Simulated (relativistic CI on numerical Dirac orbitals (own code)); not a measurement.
# What each ingredient does to the levels of Hs7+

Base calculation: Dirac-Coulomb-Breit CI, orbitals from a KLI potential per configuration, QED by a radiative potential, unscaled Slater integrals.

Configurations in the expansion (outside the closed core [Xe] 4f14 5d10 6s2): 5f¹⁴6p⁶6d, 5f¹⁴6p⁶7s, 5f¹⁴6p⁶6f, 5f¹⁴6p⁶7p, 5f¹⁴6p⁵6d², 5f¹⁴6p⁶6g, 5f¹⁴6p⁶7d, 5f¹⁴6p⁶8s, 5f¹³6p⁶6d², 5f¹⁴6p⁶8p, 5f¹⁴6p⁶5g, 5f¹³6p⁶6d7s. Double excitations out of closed p, d and f shells are left out; levels of such configurations are missing from the list, as are those of other unlisted configurations, and high levels can miss mixing partners.

The lowest level and the first level of each name with at least 55 % of one term (blank where a level has no safe partner in the second run):

| Level | Base (cm⁻¹) | Shift (cm⁻¹) |
| --- | --- | --- |
| 5f¹⁴6p⁶6d ²D3/2 | 0 | 0 |
| 5f¹⁴6p⁶6d ²D5/2 | 22789 | -137 |
| 5f¹⁴6p⁶7s ²S1/2 | 80422 | -86 |
| 5f¹⁴6p⁶7p ²P°1/2 | 164025 | +209 |
| 5f¹⁴6p⁶7p ²P°3/2 | 228650 | +408 |
| 5f¹⁴6p⁶6f ²F°5/2 | 305875 | +267 |
| 5f¹⁴6p⁵6d² ⁴D°1/2 | 308228 | +379 |
| 5f¹⁴6p⁵6d² ⁴D°3/2 | 309205 | +383 |
| 5f¹⁴6p⁶6f ²F°7/2 | 309554 | +327 |
| 5f¹⁴6p⁵6d² ⁴G°9/2 | 335397 | +828 |
| 5f¹⁴6p⁶7d ²D3/2 | 341583 | +759 |
| 5f¹⁴6p⁵6d² ⁴G°11/2 | 342197 | +990 |
| 5f¹⁴6p⁶7d ²D5/2 | 350345 | +766 |
| 5f¹⁴6p⁶8s ²S1/2 | 358288 | +844 |
| 5f¹⁴6p⁵6d² ²H°11/2 | 362689 | -87 |
| 5f¹³6p⁶6d² ⁴I°13/2 | 377484 | +12716 |
| 5f¹³6p⁶6d² ²K°15/2 | 384541 | +12669 |
| 5f¹³6p⁶6d² ⁴I°9/2 | 392329 | +12890 |
| 5f¹³6p⁶6d² ⁴H°13/2 | 392909 | +12806 |

At this charge configurations can still be misplaced by up to about 7 % of their energy. Levels and lines within the n = 5 or 6 shells can be off by up to 10 % or somewhat more, and those that change n by about 2 %, since core polarisation is missing. Levels that differ in their count of f electrons can be misplaced by several ten thousand cm⁻¹, since the correlation energy of f electrons is missing or only estimated; rates across such gaps can be off by orders of magnitude.

Question: One thing was changed in a second run, which moved the levels as shown. Which?
A. Breit term removed
B. QED terms removed
C. configuration mixing switched off
D. non-relativistic limit
E. one mean potential for all configurations

Answer: E. One mean potential for all configurations. One potential for all configurations removes the relaxation of the orbitals, which moves whole configurations and changes the integrals a little.

LS names give the leading component of a level, which can be under half, so a name can repeat, a term be missing and a line seem to break the LS rules.

Of two timed runs behind this, the shorter needed 0.51 s of wall time and the longer 1.8 s, on one thread of Arm Neoverse V1. The hosts were shared with other jobs, which can slow a run.
